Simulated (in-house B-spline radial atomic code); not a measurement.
Configurations of No, with energies counted from [Rn] 5f14 7s2. Computed with a B-spline radial code for spherical atoms: Dirac-Hartree-Fock, average of configuration, Fermi nucleus of rms radius 5.89892 fm. Energies include first-order Breit, QED and recoil terms.

Occupations are held fixed; configurations that lie above the ionisation limit could autoionise.

```csv
configuration,E - E(ref) (eV),highest orbital,its <r> (bohr)
[Rn] 5f14 6d1 7s1,3.2694,6d5/2,5.152
[Rn] 5f14 7s1 10p1,4.9678,10p3/2,40.82
[Rn] 5f14 7s1 11d1,5.2249,11d5/2,81.3
[Rn] 5f13 7s2 10s1,8.2612,10s1/2,31.14
[Rn] 5f13 7s2 10p1,8.4009,10p3/2,39.33
[Rn] 5f13 6g1 7s2,8.5425,6g9/2,44
[Rn] 5f13 7s2 11p1,8.5576,11p3/2,56.4
[Rn] 5f13 7s2 11d1,8.6649,11d5/2,77.3
[Xe] 4f14 5d10 5f14 6s2 6p5 7s2 7g1,31.991,7g9/2,63.49
[Xe] 4f14 5d9 5f14 6s2 6p6 7s2 11s1,160.85,11s1/2,46.29
```

Question: Order these further configurations by energy, lowest first.
A. [Xe] 4f14 5d10 5f14 6s2 6p5 7s2 9d1
B. [Xe] 4f14 5d9 5f14 6s2 6p6 7s2 7p1
C. [Rn] 5f14 7s1 7d1
D. [Rn] 5f13 7s2 8s1
E. [Xe] 4f14 5d9 5f14 6s2 6p6 6f1 7s2

Answer: C (4.354 eV), D (6.7463 eV), A (31.786 eV), B (157.55 eV), E (160.44 eV).

Question: How far above the reference does [Xe] 4f14 5d9 5f14 6s2 6p6 7s2 9f1 lie?

Answer: 161.01 eV; its least bound orbital is 9f7/2 with <r> = 67.24 bohr.

Question: How far above the reference does [Xe] 4f14 5d9 5f14 6s2 6p6 7s2 10p1 lie?

Answer: 160.77 eV; its least bound orbital is 10p3/2 with <r> = 39.3 bohr.

Question: How far above the reference does [Xe] 4f14 5d10 5f14 6s2 6p5 7s2 8d1 lie?

Answer: 31.533 eV; its least bound orbital is 8d5/2 with <r> = 25.15 bohr.

Question: One of these lies 160.6 eV from the reference. Which?
A. [Xe] 4f14 5d10 5f14 6s2 6p5 7s2 8s1
B. [Rn] 5f13 7s2 9d1
C. [Xe] 4f14 5d9 5f14 6s2 6p6 7s2 10s1

Answer: C.

Run times: 22 timed runs behind this took 2.1 to 11 s of wall time each (median 8.8 s), on one thread (processor not recorded).
